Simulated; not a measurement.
`[CH3][Ge]([OH])([F])[F]` and `[OH][GeH]([F])[F]` differ in one atom or group.

PBE0-D4/def2-TZVP geometries, multiplicity 1. Each molecule was computed in one conformer, which needn't be the lowest.

Scalar relativity is left out up to krypton.

```csv
property,`[CH3][Ge]([OH])([F])[F]`
LUMO energy (ωB97M-V/def2-TZVPP) / eV,1.74
HOMO energy (B3LYP/def2-TZVPP) / eV,-9.45
HOMO energy (PBE/def2-TZVPP) / eV,-7.90
LUMO energy (PBE/def2-TZVPP) / eV,-0.95
size of the dipole moment (ωB97M-V/def2-TZVPP) / D,1.95
HOMO–LUMO gap (B3LYP/def2-TZVPP) / eV,9.10
```

Task: What does the change do to each property? (An estimate is asked.)

Result: Computed: 
```csv
property,`[OH][GeH]([F])[F]`,shift
LUMO energy (ωB97M-V/def2-TZVPP) / eV,1.68,-0.06
HOMO energy (B3LYP/def2-TZVPP) / eV,-9.77,-0.32
HOMO energy (PBE/def2-TZVPP) / eV,-8.22,-0.32
LUMO energy (PBE/def2-TZVPP) / eV,-1.20,-0.25
size of the dipole moment (ωB97M-V/def2-TZVPP) / D,1.21,-0.74
HOMO–LUMO gap (B3LYP/def2-TZVPP) / eV,9.20,0.10
```

With PBE0 the HOMO falls by 0.32 eV and the LUMO falls by 0.20 eV, so the gap widens by about 0.12 eV. PBE moves the HOMO by -0.32 eV and ωB97M-V by -0.30 eV. The zero-point energy changes by -75.5 kJ/mol with -9 modes. Dipoles are sizes alone; their direction can turn.

B3LYP here is the variant with VWN-RPA as its local correlation; programs differ in this.

Positive LUMOs are unbound, so they and the gaps depend on the basis.

Wall times of runs on species here (6 to 9 atoms): PBE0-D4/def2-TZVPP single point (2 runs), 2.6 to 2.8 s each; B97M-V/def2-TZVPP single point (2 runs), 6 s each; wB97M-V/def2-TZVPP single point (2 runs), 7.5 s each; PBE0-D4/def2-TZVP relaxation (2 runs), 28 to 33 s each; PBE0-D4/def2-TZVP vibrational analysis (2 runs), 73 s to 1.7 min each. They ran on 2 to 4 threads of AMD EPYC 7R13 (where recorded). Some hosts were shared, and the program was a development build.
